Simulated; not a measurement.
# Reading a saddle point

A first-order saddle point of AlSiNH6OF, doublet, PBE0-D4/def2-TZVP, with one imaginary mode of 265i cm⁻¹:

Al1  (-1.479, -0.354, 0.789)
O2  (-0.010, -0.515, -0.482)
Si3  (0.539, 0.329, -1.816)
F4  (-1.902, 1.257, 0.657)
H5  (0.493, -0.570, 0.451)
N6  (-0.016, -0.581, 1.949)
H7  (1.082, 1.643, -1.396)
H8  (-0.621, 0.496, -2.718)
H9  (1.604, -0.468, -2.471)
H10  (0.222, 0.197, 2.552)
H11  (0.088, -1.433, 2.484)
(Å)

Basis: def2-TZVPP and def2-QZVPP; cores frozen in the correlated methods; orbitals are unrestricted. Extrapolation: Hartree–Fock as exp(−7.88 √X), correlation as X^−2.97.

Q: Which contacts change along the imaginary mode, and what lies on either side? (Judge from chemistry; the calculation decides.)

A: The calculation gives: The step is AlSiH₃OF ([F][Al][O][SiH3]) + NH₃ → AlNH₂F ([NH2][Al][F]) + SiH₄O ([OH][SiH3]) (still joined by a long Al–O bond), with the molecules in contact on both sides. Shortening one way: Al1–N6, O2–H5; lengthening the same way: Al1–O2, H5–N6.
```csv
pair,one side (Å),saddle (Å),other side (Å)
Al1–N6,2.05,1.88,1.84
O2–H5,2.99,1.06,0.99
Al1–O2,1.72,1.95,2.00
H5–N6,1.01,1.58,1.99
```

Q: Which side is lower, and how far does the saddle lie above each? (An estimate is asked for; the value comes from the calculation.)

A: The calculation gives: The side with Al1–O2, H5–N6 short is lower by 28.13 kcal/mol; the saddle lies 29.74 kcal/mol above it and 1.61 kcal/mol above the other (CCSD(T) at an estimated basis limit (MP2 extrapolated from triple and quadruple zeta, plus CCSD(T) − MP2 in triple zeta); electronic energies).

T1 diagnostic: at most 0.014. ⟨S²⟩ of the unrestricted Hartree–Fock references: 0.75 (a pure state has 0.75).

Labels in which every atom is bracketed show which atoms are joined, not bond orders.

For scale, one of the runs: CCSD(T)/def2-TZVPP, 261 basis functions, launched by `dft run in.yaml --threads 4 --pin off --events-out ev --progress --plain --max-ram 63488MiB --backend cuda --devices 0, --max-vram 37GiB`. The run took 12 s on 4 CPU threads of an AMD EPYC 7R13 and a share of one NVIDIA H100 (shared host), with 0.87 GiB of host memory at its peak.
